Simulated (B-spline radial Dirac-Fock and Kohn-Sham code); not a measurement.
**Form factor and incoherent scattering function of Cf⁷⁺**

System: Cf⁷⁺, [Rn] 5f5.

The computed values come from a B-spline atomic structure program: Dirac-Fock densities. f₀ is the Fourier transform of the spherical electron density, S the Waller-Hartree incoherent function, and s = sin θ/λ. The electron scattering factor follows from the Mott-Bethe formula f_e = 0.023934 Å⁻¹·(Z − f₀)/s².

| s (Å⁻¹) | f₀ | S | f_e (Å) |
| --- | --- | --- | --- |
| 0 | 91.000 | 0.000 | – |
| 0.05 | 90.326 | 0.656 | 73.468 |
| 0.1 | 88.387 | 2.433 | 23.007 |
| 0.15 | 85.413 | 4.889 | 13.389 |
| 0.2 | 81.721 | 7.590 | 9.740 |
| 0.25 | 77.648 | 10.284 | 7.794 |
| 0.3 | 73.488 | 12.892 | 6.518 |
| 0.35 | 69.458 | 15.405 | 5.576 |
| 0.4 | 65.688 | 17.803 | 4.834 |
| 0.45 | 62.230 | 20.060 | 4.228 |
| 0.5 | 59.088 | 22.160 | 3.725 |
| 0.6 | 53.625 | 25.968 | 2.950 |
| 0.7 | 49.006 | 29.461 | 2.393 |
| 0.8 | 45.006 | 32.759 | 1.982 |
| 0.9 | 41.496 | 35.858 | 1.670 |
| 1 | 38.400 | 38.747 | 1.426 |
| 1.1 | 35.653 | 41.425 | 1.233 |
| 1.2 | 33.192 | 43.881 | 1.077 |
| 1.4 | 28.918 | 48.104 | 0.844 |
| 1.6 | 25.289 | 51.542 | 0.680 |
| 1.8 | 22.210 | 54.481 | 0.560 |
| 2 | 19.671 | 57.130 | 0.469 |
| 2.5 | 15.458 | 62.978 | 0.316 |
| 3 | 13.167 | 67.848 | 0.226 |
| 3.5 | 11.489 | 71.659 | 0.169 |
| 4 | 9.918 | 74.536 | 0.132 |
| 5 | 7.260 | 78.546 | 0.087 |
| 6 | 5.674 | 81.309 | 0.061 |

f₀ starts at the number of electrons, 91, and has fallen to half at s ≈ 0.79 Å⁻¹. The sum of ⟨r²⟩ over the electrons is 36.98 bohr². For an ion f_e diverges as s goes to zero, because of the net charge.
